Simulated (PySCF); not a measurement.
Two species compared at the same levels of theory.

First species: C₇H₁₅FSi.
SMILES with atom numbers: `[CH2:1]=[CH:2][CH2:3][Si:4]([F:5])([CH2:6][CH3:7])[CH2:8][CH3:9]` (hydrogens: H10, H11 on C1; H12 on C2; H13, H14 on C3; H15, H16 on C6; H17, H18, H19 on C7; H20, H21 on C8; H22, H23, H24 on C9)

Second species: C6H10FNSi.
SMILES: `CC#C[C@@H]1C[Si@H](CF)N1`

Levels: PBE0/pcSseg-1 for dipole moment, HOMO energy, LUMO energy and HOMO–LUMO gap; GFN2-xTB for rotational constant A and rotational constant C. Geometries: GFN2-xTB. All species are isolated and taken at one optimised geometry, non-relativistic unless stated. Electronic properties by PySCF.

The conformers computed, where there is a choice (atom-mapped SMILES and torsion angles):
- `[CH2:1]=[CH:2][CH2:3][Si:4]([F:5])([CH2:6][CH3:7])[CH2:8][CH3:9]`: C1–C2–C3–Si4 -111°, C2–C3–Si4–F5 178°, C3–Si4–C6–C7 -73°, C3–Si4–C8–C9 -55°
- `[CH3:1][C:2]#[C:3][C@@H:4]1[CH2:5][Si@H:6]([CH2:7][F:8])[NH:9]1`: C5–Si6–C7–F8 112°

Values for the first species:

```
Dipole moment         : 1.66 D
HOMO energy           : -7.14 eV
LUMO energy           : 0.17 eV
HOMO–LUMO gap         : 7.31 eV
Rotational constant A : 1.401 GHz
Rotational constant C : 0.815 GHz
```

Problem. Estimate the same properties for the second species, and the change in each.

Solution. 
| property | first | second | second less first |
| --- | --- | --- | --- |
| dipole moment | 1.66 D | 2.41 D | +0.75 D |
| HOMO energy | -7.14 eV | -6.86 eV | +0.28 eV |
| LUMO energy | 0.17 eV | 0.13 eV | -0.04 eV |
| HOMO–LUMO gap | 7.31 eV | 6.99 eV | -0.32 eV |
| rotational constant A | 1.401 GHz | 3.092 GHz | +1.691 GHz |
| rotational constant C | 0.815 GHz | 0.519 GHz | -0.296 GHz |

On the first: A dipole of 1.66 D is allowed in C1, and pure rotational transitions are dipole-allowed. In atomic units the dipole is 0.65 e·bohr (1 au = 2.5417 D).

On the second: A dipole of 2.41 D is allowed in C1, and pure rotational transitions are dipole-allowed. The dipole equals about 8.0 × 10⁻³⁰ C·m (1 D = 3.33564 × 10⁻³⁰ C·m). GFN2-xTB frequencies show an imaginary mode (35i cm⁻¹), so this geometry is no minimum at that level.

Of two timed runs behind this (PBE0/pcSseg-1 NMR shielding; inputs of 19 to 24 atoms), the shorter took 1.7 min of wall time and the longer 3.7 min, on one thread of Arm Neoverse N1 or Intel Xeon at 2.5 GHz. The hosts were shared with other jobs.
